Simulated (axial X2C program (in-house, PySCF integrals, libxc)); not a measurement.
# Spin–orbit effects down a group: molecules with Ti (ions), PBE0

Computed with an axial X2C code built on PySCF integrals, spin-free (one-electron X2C) or two-component (2c: spin–orbit coupling with atomic mean-field Coulomb and Gaunt terms, which also bring small scalar terms), in Dyall basis sets with cores contracted in-house; open shells are unrestricted.

Basis sets: At dyall-cv3z, Br dyall-cv3z, Cl dyall-av3z, F dyall-av3z, I dyall-cv3z, Ti dyall-cv3z.

| molecule | spin-free state | Re (Å) | ωe (cm⁻¹) | De (eV) | 2c state | Re 2c (Å) | ωe 2c (cm⁻¹) | De 2c (eV) |
| --- | --- | --- | --- | --- | --- | --- | --- | --- |
| TiF⁺ | M_S = 1, Λ = 0 | 1.716 | 814.3 | 5.62 | Ω = 1 | 1.716 | 814.3 | n/a |
| TiCl⁺ | M_S = 1, Λ = 2 | 2.136 | 485.7 | 4.13 | Ω = 1 | 2.136 | 485.5 | n/a |
| TiBr⁺ | M_S = 1, Λ = 2 | 2.277 | 372.2 | 3.70 | Ω = 1 | 2.278 | 371.6 | n/a |
| TiI⁺ | M_S = 1, Λ = 2 | 2.485 | 312.4 | 3.19 | Ω = 1 | 2.489 | 309.7 | n/a |
| TiAt⁺ | M_S = 1, Λ = 2 | 2.567 | 281.3 | 2.98 | Ω = 1 | 2.594 | 261.9 | n/a |

(1) Work out the shifts from the spin-free to the two-component result.

Fragments in 2c: Ti+ + F, Ti+ + Cl, Br + Ti+, I + Ti+, At + Ti+. Each entry is the lowest single determinant of a limited PBE0 search at one distance. De goes to single-determinant-based atoms at the same level (for ions the charge split of lowest energy) and is withheld (n/a) where an atom does not fit its ground term or J level. Main or longest-lived isotopes. One determinant is a doubtful description, or other states lie close, for TiF⁺, TiCl⁺, TiBr⁺, TiI⁺, TiAt⁺; these need not be ground states, and all values refer to the states named. Some open-shell Ω = 0 determinants are out of reach, so the Ω given for TiF⁺ need not be the lowest component. With several unpaired electrons the Ω given is that of one determinant, not necessarily of the lowest component. The functionals have no current term, which raises determinants with orbital currents.

## Answers

(1) 

```json
{"molecule": "TiF⁺", "2c state": "Ω = 1", "ΔRe (Å)": "0.000", "Δωe (cm⁻¹)": "0.0", "ΔDe (eV)": "n/a"}
{"molecule": "TiCl⁺", "2c state": "Ω = 1", "ΔRe (Å)": "0.000", "Δωe (cm⁻¹)": "-0.2", "ΔDe (eV)": "n/a"}
{"molecule": "TiBr⁺", "2c state": "Ω = 1", "ΔRe (Å)": "0.001", "Δωe (cm⁻¹)": "-0.6", "ΔDe (eV)": "n/a"}
{"molecule": "TiI⁺", "2c state": "Ω = 1", "ΔRe (Å)": "0.004", "Δωe (cm⁻¹)": "-2.7", "ΔDe (eV)": "n/a"}
{"molecule": "TiAt⁺", "2c state": "Ω = 1", "ΔRe (Å)": "0.027", "Δωe (cm⁻¹)": "-19.4", "ΔDe (eV)": "n/a"}
```

Shifts of one unit in the last digit are rounding.

Timing: 10 timed runs behind this (inputs of 2 atoms) took 5 to 18 s of wall time each (median 8.9 s), on one thread of Arm Neoverse V1 or Intel Xeon at 2.3 GHz (where recorded). Some hosts were shared, so the times are rough.
